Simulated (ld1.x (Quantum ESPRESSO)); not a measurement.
**promethium: excitation energies, all-electron against TM**

- Element: Pm
- Generator: ld1.x (Quantum ESPRESSO) 7.5
- Type: norm-conserving Troullier–Martins (Kleinman–Bylander form)
- Functional: PBE
- Relativity: scalar-relativistic
- Frozen core: [Kr]
- Valence charge: 25
- Reference configuration: 4d10 4f5 5s2 5p6 5d0.5 6s1.5 6p0
- Partial waves: 5p (bound): rc 2.50 bohr; 4d (bound): rc 0.65 bohr; 4f (bound): rc 1.45 bohr; 5s (bound): rc 1.90 bohr
- Local potential: the s channel
- Core correction: Bessel-smoothed model core inside 0.70 bohr

Occupied shells without a wave of their own: 5d, 6s. They enter only through the test configuration that unscreens the potential, and ld1.x also counts them in the model core charge.

Energies are relative to the spin-unpolarised reference configuration 4d10 4f5 5s2 5p6 5d0.5 6s1.5 6p0; without spin polarisation the order of configurations can differ from experiment.

ld1.x takes every shell without a wave as core, so the model core holds the 5d, 6s electrons as well and exchange and correlation see them twice. This cancels in the reference configuration, but the file is broken for other ones, and its errors say nothing about a proper core correction.

| valence configuration | charge | ΔE all-electron (eV) | error AE − PS (meV) |
| --- | --- | --- | --- |
| 4d10 4f5 5s2 5p6 5d0 6s2 6p0 | 0 | -0.901 | +429 |
| 4d10 4f5 5s2 5p6 5d0 6s1 6p0 | +1 | 4.972 | +286 |
| 4d10 4f5 5s2 5p6 5d0 6s0 6p0 | +2 | 15.912 | -253 |
| 4d9 4f5 5s2 5p6 5d0 6s2 6p0 | +1 | 129.860 | +678 |
| 4d10 4f5 5s2 5p6 5d0 6s0 6p1 | +1 | 8.024 | +90 |
| 4d10 4f4 5s2 5p6 5d0 6s2 6p0 | +1 | 7.825 | +1267 |
| 4d10 4f5 5s2 5p5 5d0 6s2 6p0 | +1 | 26.610 | +948 |

Levels in the configuration 4d10 4f5 5s2 5p6 5d0 6s0 6p0:

```csv
level,all-electron (eV),pseudo (eV)
4d,-135.796,-135.757
4f,-15.191,-15.131
5s,-55.049,-54.915
5p,-35.773,-35.660
```

These tests converged, but a pseudo level misses the all-electron one widely, so the file describes the atom poorly there or has found another state: 4d9 4f5 5s2 5p6 5d0 6s2 6p0: empty 5d by 2.0 eV.

The potential misses its own reference levels by up to 0.6 eV.

Time and hardware: the run behind this needed 2.4 s of wall time on one thread (processor not recorded).
